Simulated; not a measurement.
Species: K VII. Configuration: [Ne] 3s1 3p1 4s1 (not the ground configuration).

Calculated with a radial shooting solver on a logarithmic mesh with Libxc functionals: Dirac Kohn-Sham, exchange-only B88, spin-unpolarised, spherical densities, finite nucleus; open shells are shared between the two j in proportion to 2j + 1; Fermi nuclear charge, rms radius 3.4349 fm.

Energy parts (hartree):
total: -587.16538
kinetic: 591.94563
electron-nucleus: -1342.13673
Hartree: 192.53783
exchange: -29.51210

Orbitals (lengths in bohr, moments of r in powers of bohr; r(max) is where P^2 peaks):
[
 {"orbital": "1s1/2", "occ.": "2", "eigenvalue (hartree)": "-134.2233", "r(max)": "0.05301"},
 {"orbital": "2s1/2", "occ.": "2", "eigenvalue (hartree)": "-17.43257", "r(max)": "0.3170"},
 {"orbital": "2p1/2", "occ.": "2", "eigenvalue (hartree)": "-14.85241", "r(max)": "0.2596"},
 {"orbital": "2p3/2", "occ.": "4", "eigenvalue (hartree)": "-14.74379", "r(max)": "0.2615"},
 {"orbital": "3s1/2", "occ.": "1", "eigenvalue (hartree)": "-4.86789", "r(max)": "0.9909"},
 {"orbital": "3p1/2", "occ.": "0.333333", "eigenvalue (hartree)": "-4.18230", "r(max)": "1.009"},
 {"orbital": "3p3/2", "occ.": "0.666667", "eigenvalue (hartree)": "-4.16539", "r(max)": "1.014"},
 {"orbital": "3d3/2", "occ.": "0", "eigenvalue (hartree)": "-3.17180", "r(max)": "0.9542"},
 {"orbital": "3d5/2", "occ.": "0", "eigenvalue (hartree)": "-3.16993", "r(max)": "0.9551"},
 {"orbital": "4s1/2", "occ.": "1", "eigenvalue (hartree)": "-2.14569", "r(max)": "2.229"},
 {"orbital": "4p1/2", "occ.": "0", "eigenvalue (hartree)": "-1.91005", "r(max)": "2.354"},
 {"orbital": "4p3/2", "occ.": "0", "eigenvalue (hartree)": "-1.90486", "r(max)": "2.361"},
 {"orbital": "4f5/2", "occ.": "0", "eigenvalue (hartree)": "-1.39934", "r(max)": "2.153"},
 {"orbital": "4f7/2", "occ.": "0", "eigenvalue (hartree)": "-1.39922", "r(max)": "2.154"},
 {"orbital": "5s1/2", "occ.": "0", "eigenvalue (hartree)": "-1.18161", "r(max)": "4.062"}
]

The highest occupied level is 4s1/2 at -58.387 eV. The configuration is held as typed, so some empty levels lie below it. The electron density at the nucleus is 5197 e/bohr^3. Summed over all electrons, <r^2> = 9.958 bohr^2, which gives a Langevin (diamagnetic) susceptibility term of -7.89 x 10^-6 cm^3/mol.

Run time: the run behind this took 0.13 s (wall time) on one thread (processor not recorded).
